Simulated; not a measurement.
Cl6Ga2, singlet, at a GFN2-xTB geometry (such geometries of metal compounds can be far from the true shape); BLYP/STO-3G.

The program was given this input:
Input:
```yaml
crystal:
  periodic: [false, false, false]
  atoms:
    - {symbol: Ga, position_ang: [1.62364379, 0.00011826, 0.00217099]}
    - {symbol: Ga, position_ang: [-1.62364379, -0.00011826, -0.00217099]}
    - {symbol: Cl, position_ang: [-0.00012367, 1.64164477, 0.00306662]}
    - {symbol: Cl, position_ang: [2.57654889, -0.00326780, 1.85325519]}
    - {symbol: Cl, position_ang: [2.58149517, 0.00364351, -1.84635832]}
    - {symbol: Cl, position_ang: [0.00012367, -1.64164477, -0.00306662]}
    - {symbol: Cl, position_ang: [-2.58149517, -0.00364351, 1.84635832]}
    - {symbol: Cl, position_ang: [-2.57654889, 0.00326780, -1.85325519]}
basis:
  gaussian:
    orbitals: STO-3G
hamiltonian:
  xc: blyp
accuracy: high
```

Problem. Predict the main parts of the log of this run.

Solution. 
```
Functional definition: BLYP
1754 factors; integrals over basis functions are off by at most 8.0e-9 eV
mean field evaluation 1: about -176595.0577 eV, gradient 2.3e2 eV
mean field evaluation 2: about -177461.2591 eV, gradient 1.7e2 eV
mean field evaluation 4: about -177820.6736 eV, gradient 5.2e1 eV
mean field evaluation 8: about -177794.8825 eV, gradient 1.3e2 eV
mean field evaluation 16: about -177839.5900 eV, gradient 9.2e-4 eV
mean field evaluation 32: about -177832.3122 eV, gradient 2.4e-4 eV
mean field evaluation 64: about -177839.5201 eV, gradient 2.2e0 eV
mean field evaluation 96: about -177831.1154 eV, gradient 1.0e1 eV
mean field -177839.58999648 eV, -6535.4843883671 hartree, gradient 1.1e-8 eV, S^2 0.000000; 10 other end points of the search recorded, 0 dependent functions left out
reference -177839.59005690 eV, -6535.4843905874 hartree; 82, 82 occupied and 8, 8 virtual orbitals, 1754 factors
Total energy: -177839.59005690 eV, -6535.4843905874 hartree
```
